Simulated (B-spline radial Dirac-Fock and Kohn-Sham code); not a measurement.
Widths and yields of inner-shell holes in Cm³⁺

System: curium as Cm³⁺, configuration 1s2 2s2 2p6 3s2 3p6 3d10 4s2 4p6 4d10 4f14 5s2 5p6 5d10 5f7 6s2 6p6, inside a Watson sphere of charge -3 and radius 2.7 Å (a model of the Madelung potential; inside it an electron's potential energy is raised by 16.0 eV).

The run's input, task.json:

```json
{"items": [{
  "Z": 96,
  "q": 3,
  "cfg": [[1, 0, 2], [2, 0, 2], [2, 1, 6], [3, 0, 2], [3, 1, 6], [3, 2, 10], [4, 0, 2], [4, 1, 6], [4, 2, 10], [4, 3, 14], [5, 0, 2], [5, 1, 6], [5, 2, 10], [5, 3, 7], [6, 0, 2], [6, 1, 6]],
  "A": 247,
  "rrms": 5.8153,
  "watson": [-3, 2.7],
  "do": ["binding", "quiet", "decay"],
  "holes": ["K", "L1", "L2", "L3", "M1", "M2", "M3", "M4", "M5", "N1", "N2", "N3", "N4", "N5", "N6", "N7"]
}]}
```

Run with: `python xray_run.py task.json out`

Model: one-electron (LDA, Dirac) transition rates at Dirac-Fock energies. Program: a radial atomic solver.

Partial widths are in eV. Coster-Kronig decay leaves a hole in the same principal shell; its rates are the weakest part of the model, often 1.5 to 2.5 times too large and more for N holes. Holes without an open Auger channel, or with an unreliable SCF state, are not listed.

| hole | radiative | Auger | Coster-Kronig | total | fluorescence yield | lifetime (fs) |
| --- | --- | --- | --- | --- | --- | --- |
| K | 108 | 2.22 | 0 | 110 | ? | ? |
| L1 | 3.06 | 2.30 | 11.5 | 16.9 | 0.181 | 0.0390 |
| L2 | 5.24 | 3.14 | 2.53 | 10.9 | 0.480 | 0.0603 |
| L3 | 4.37 | 4.81 | 0 | 9.18 | 0.476 | 0.0717 |
| M1 | 0.151 | 1.75 | 18.1 | 20.0 | 0.00753 | 0.0329 |
| M2 | 0.161 | 1.85 | 13.4 | 15.4 | 0.0105 | 0.0426 |
| M3 | 0.181 | 2.67 | 8.60 | 11.5 | 0.0158 | 0.0575 |
| M4 | 0.241 | 3.67 | 0.353 | 4.27 | 0.0566 | 0.154 |
| M5 | 0.222 | 3.95 | 0 | 4.17 | 0.0532 | 0.158 |
| N1 | 0.00948 | 0.514 | 14.6 | 15.1 | 0.000626 | 0.0435 |
| N2 | 0.0115 | 0.555 | 11.9 | 12.4 | 0.000928 | 0.0530 |
| N3 | 0.00800 | 0.635 | 8.62 | 9.26 | 0.000864 | 0.0711 |
| N4 | 0.00544 | 0.758 | 6.01 | 6.77 | 0.000803 | 0.0972 |
| N5 | 0.00418 | 0.868 | 5.52 | 6.39 | 0.000654 | 0.103 |
| N6 | 0.000182 | 0.485 | 0 | 0.485 | 0.000376 | 1.36 |
| N7 | 0.000163 | 0.557 | 0 | 0.557 | 0.000293 | 1.18 |

Q: What are the fluorescence yield and the lifetime of the K hole?

A: The yield is the radiative width over the total, 0.980, and the lifetime is ħ/Γ = 0.00599 fs.

Values without a named source are computed, but for edge energies of neutral atoms, which are taken from tables.
